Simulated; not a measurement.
Species: Nd V. Configuration: [Xe] 4f2 (the NIST ground configuration). All-electron calculation, scalar-relativistic Kohn-Sham, PBE, spin-polarised, spherical densities, finite nucleus; open shells are filled with parallel spins first (spin-orbit coupling, left out, can overturn this in heavy ions); Fermi nuclear charge, rms radius 4.9123 fm. Program: a radial shooting solver on a logarithmic mesh with Libxc functionals.

Normalised radial functions P(r) = r R(r), r in bohr:

```
   r/bohr * 4d up, o 4d down, + 5s up (the largest magnitude, 1.33, reaches the edge; | marks zero, & curves that meet)
0.0009576                             &+
 0.001106                             &+
 0.001267                             &+
 0.001452                             &+
 0.001663                             &+
 0.001921                             &+
   0.0022                             &+
 0.002521                             & +
 0.002888                             & +
 0.003336                             & +
 0.003821                             & +
 0.004378                             & +
 0.005056                             &  +
 0.005793                             &  +
 0.006637                             &  +
 0.007604                             &  +
 0.008781                             &  +
  0.01006                             &  +
  0.01153                             &  +
  0.01321                             &  +
  0.01525                             &  +
  0.01747                             &  +
  0.02002                             & +
  0.02293                             |&
  0.02649                             |&
  0.03035                             +&
  0.03477                            +| &
  0.04015                          +  | &
    0.046                         +   |  &
   0.0527                        +    |   &
  0.06038                        +    |    &
  0.06973                        +    |      &
  0.07989                        +    |        &
  0.09153                          +  |          &
   0.1049                           + |           &
   0.1211                             |+            &
   0.1387                             |   +          &
    0.159                             |     +        &
   0.1836                             |      +      &
   0.2103                             |      +    &
    0.241                             |     + &
   0.2761                             |  &
   0.3188                         & + |
   0.3653                  &    +     |
   0.4185           &       +         |
   0.4794      &           +          |
   0.5537   &               +         |
   0.6344  &                     +    |
   0.7268    &                        |+
   0.8327       &                     |       +
   0.9616            &                |              +
    1.102                &            |                  +
    1.262                     &       |                    +
    1.458                        &    |                  +
     1.67                          &  |               +
    1.913                            &|           +
    2.192                            &|       +
    2.532                             &    +
      2.9                             &  +
    3.323                             &+
    3.807                             &
    4.397                             &
    5.037                             &
```

4d up: eigenvalue -168.44 eV, 1 radial node at r = 0.293 bohr, <r> = 0.697 bohr, 90 % of the charge inside 1.04 bohr. 4d down: eigenvalue -166.67 eV, 1 radial node at r = 0.292 bohr, <r> = 0.698 bohr, 90 % of the charge inside 1.05 bohr. 5s up: eigenvalue -83.462 eV, 4 radial nodes at r = 0.0290, 0.115, 0.301, 0.713 bohr, <r> = 1.39 bohr, 90 % of the charge inside 1.99 bohr.

Timing: the run behind this took 0.25 s on one thread (processor not recorded).
